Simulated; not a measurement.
Reactions of C2H8AlNSi (`C=CN[SiH2][AlH2]`).

Isolated molecules relaxed with PBE0-D4/def2-TZVP; ΔE leaves out vibrations. CCSD(T)/CBS adds triple-zeta CCSD(T) − MP2 to the extrapolated MP2 energy (def2 sets, frozen cores). This one scheme is used for every species. def2 core potentials past Kr. For I outer-core shells are correlated without core-valence functions, which leaves a few kJ/mol of doubt a bond. Each species was taken in one conformer, which may not be the lowest. Close contacts that the SMILES don't draw, and that count in the energies: Cl···Al 2.53 Å in `[AlH2][CH2]C(Cl)Cl`.

(1) Order these by ΔE at CCSD(T)/CBS, lowest first. (Best estimate.)
A. `C=CN[SiH2][AlH2]` + `N[SiH2][SiH3]` → `[AlH2][NH][SiH2][SiH3]` + `C=CN[SiH3]`
B. `C=CN[SiH2][AlH2]` + `[SiH3]S` → `[AlH2][SiH2]S` + `C=CN[SiH3]`
C. `C=CN[SiH2][AlH2]` + `ClCC(Cl)Cl` → `C=CN[SiH2]Cl` + `[AlH2][CH2]C(Cl)Cl`
D. `C=CN[SiH2][AlH2]` + `N=C=CO` → `N=C=C[O][AlH2]` + `C=CN[SiH3]`
E. `C=CN[SiH2][AlH2]` + HI → `C=CI` + `N[SiH2][AlH2]`
F. `C=CN[SiH2][AlH2]` + `P[SiH2]Cl` → `[AlH2][SiH2]P` + `C=CN[SiH2]Cl`

Largest T1 diagnostic: 0.016, for `C=CN[SiH2][AlH2]`.

## Answers

(1) C (-146.0 kJ/mol), D (-95.2 kJ/mol), A (-61.8 kJ/mol), F (+26.3 kJ/mol), B (+45.9 kJ/mol), E (+57.8 kJ/mol).

Wall times of runs on species here: PBE0-D4/def2-TZVP vibrational analysis (12 runs), 3.6 s to 2.4 min each. They ran on 2 to 4 threads of various AMD EPYC, Arm Neoverse and Intel Xeon processors (where recorded), plus one NVIDIA H100 GPU for one of the runs. Some shared hosts and GPUs; development build.
